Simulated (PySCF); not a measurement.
Vertical excitation energies

Compound: C6H9PSi.
SMILES: `c1c(C)pc([SiH3])cc1`

Computed, not measured: PySCF, TDDFT wB97X-D/def2-SVPD, vertical, gas phase, core orbitals frozen in the response. Isolated species at its GFN2-xTB geometry, gas phase.

```csv
state,E (eV),E (kJ/mol),λ (nm),f,"main configurations (H = HOMO, L = LUMO)"
S1,4.66,449,266.2,0.019,"H-1→L (32%), H→L+1 (32%), H→L (29%)"
S2,4.91,474,252.3,0.015,H-2→L (97%)
S3,5.01,483,247.6,0.057,"H→L (60%), H-1→L (19%), H→L+1 (14%)"
S4,5.53,534,224.2,0.0007,"H-3→L (66%), H-2→L+1 (32%)"
S5,5.64,544,219.8,0.0012,"H-2→L+1 (66%), H-3→L (32%)"
S6,5.81,560,213.5,0.431,"H→L+1 (47%), H-1→L (43%)"
S7,6.31,609,196.5,0.0039,H-3→L+1 (97%)
S8,6.36,614,194.8,0.353,H-1→L+1 (87%)
```

Triplets (Tamm–Dancoff): T1 3.18 eV, H→L (88%); T2 4.09 eV, H-2→L (94%); T3 4.12 eV, H-1→L (63%), H→L+1 (33%).

The lowest singlet comes at 266 nm (449 kJ/mol) in the ultraviolet; it is weak; its leading configuration is HOMO-1→LUMO (32%). The strongest level in the table is S6 at 5.81 eV (213 nm, f = 0.431). Löwdin shares by element: HOMO carbon 45% or more, phosphorus 30% (atoms not listed hold the other 24%); LUMO carbon 44% or more, phosphorus 32% (atoms not listed hold the other 24%). Orbital energies (eV): HOMO-3 -10.33, HOMO-2 -9.54, HOMO-1 -9.34, HOMO -8.71, LUMO 0.03, LUMO+1 0.76, LUMO+2 2.11. The listed states span 1.71 eV, and the widest gap between neighbours is 0.52 eV (S3 to S4). Weighted by f, the mean energy of these states is 5.94 eV. The window holds the lowest 8 singlets.

Run time: the TDDFT wB97X-D/def2-SVPD run behind this (17 atoms in its input) took 51 s (wall time) on one thread of Intel Xeon Platinum 8488C, with a peak memory of 1 GiB. The host was shared with other jobs.
